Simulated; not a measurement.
Program: an electronic-structure code.

Input:

```yaml
crystal:
  periodic: [false, false, false]
  atoms:
    - { symbol: W, position_ang: [-0.403938, -0.441694, -0.154688] }
    - { symbol: O, position_ang: [0.00517, -0.448109, 1.755336] }
    - { symbol: H, position_ang: [-0.038362, 0.339724, 2.270812] }
    - { symbol: O, position_ang: [1.377318, 0.18584, -0.444001] }
    - { symbol: H, position_ang: [1.969206, 0.278919, 0.288066] }
    - { symbol: H, position_ang: [-0.761325, 1.124214, 0.387256] }
    - { symbol: O, position_ang: [-2.263472, -0.544002, -0.201605] }
    - { symbol: H, position_ang: [-2.980151, 0.018053, -0.449145] }
    - { symbol: O, position_ang: [-0.166816, -2.276141, 0.160569] }
    - { symbol: H, position_ang: [-0.102878, -2.701898, 1.00484] }
    - { symbol: O, position_ang: [-0.463138, -0.082808, -2.005324] }
    - { symbol: H, position_ang: [0.282282, 0.248773, -2.486677] }
    - { symbol: H, position_ang: [2.92694, 2.110534, 2.064064] }
    - { symbol: H, position_ang: [2.957667, 1.560498, 2.568799] }
basis:
  gaussian: { orbitals: def2-SVP }
hamiltonian:
  xc: hf
neb:
  order_check: false
  images: 5
  f_tol: 0.03
  max_iterations: 8
  optimiser: fire
  climbing: true
  final_atoms:
    - { symbol: W, position: [0.10779061, -0.13179401, -0.0238311] }
    - { symbol: O, position: [0.42880185, -0.30461922, 2.33889972] }
    - { symbol: H, position: [-0.24051556, 0.13164205, 2.84986661] }
    - { symbol: O, position: [2.00130171, 0.1567381, 0.15029664] }
    - { symbol: H, position: [2.61560494, -0.31989336, -0.39103906] }
    - { symbol: H, position: [0.15772373, 1.90878071, -0.46063698] }
    - { symbol: O, position: [-1.63385765, 0.35268598, 0.62705208] }
    - { symbol: H, position: [-2.41242139, -0.06647323, 0.28592718] }
    - { symbol: O, position: [0.00171618, -2.05814105, 0.03248052] }
    - { symbol: H, position: [0.08822286, -2.45791714, 0.8863558] }
    - { symbol: O, position: [-0.14192833, -0.26399363, -1.95009526] }
    - { symbol: H, position: [-0.16851889, 0.50276554, -2.49917043] }
    - { symbol: H, position: [0.25695387, 1.89918004, 0.30459367] }
    - { symbol: H, position: [1.27762907, 0.02294223, 2.60760261] }
  initial_path: idpp
```

Command:

```bash
$ dft run input.yaml --threads 4 --pin off --max-ram 5120MiB --backend cpu --events-out ev --progress --plain --runs-dir out
```

What does the program answer?

The input was rejected before any iteration.

```
Error: 14 input errors — fix all and re-run
  1. invalid value for `neb.final_atoms`: atom 0 takes position alone, and under basis.gaussian position_ang alone
  2. invalid value for `neb.final_atoms`: atom 1 takes position alone, and under basis.gaussian position_ang alone
  3. invalid value for `neb.final_atoms`: atom 2 takes position alone, and under basis.gaussian position_ang alone
  4. invalid value for `neb.final_atoms`: atom 3 takes position alone, and under basis.gaussian position_ang alone
  5. invalid value for `neb.final_atoms`: atom 4 takes position alone, and under basis.gaussian position_ang alone
  6. invalid value for `neb.final_atoms`: atom 5 takes position alone, and under basis.gaussian position_ang alone
  7. invalid value for `neb.final_atoms`: atom 6 takes position alone, and under basis.gaussian position_ang alone
[...]
 12. invalid value for `neb.final_atoms`: atom 11 takes position alone, and under basis.gaussian position_ang alone
 13. invalid value for `neb.final_atoms`: atom 12 takes position alone, and under basis.gaussian position_ang alone
 14. invalid value for `neb.final_atoms`: atom 13 takes position alone, and under basis.gaussian position_ang alone
```

The run behind this (14 atoms in its input) lasted 0.02 s of wall time on 4 threads of Arm Neoverse V2. The host was shared with other jobs. The program was a development build.
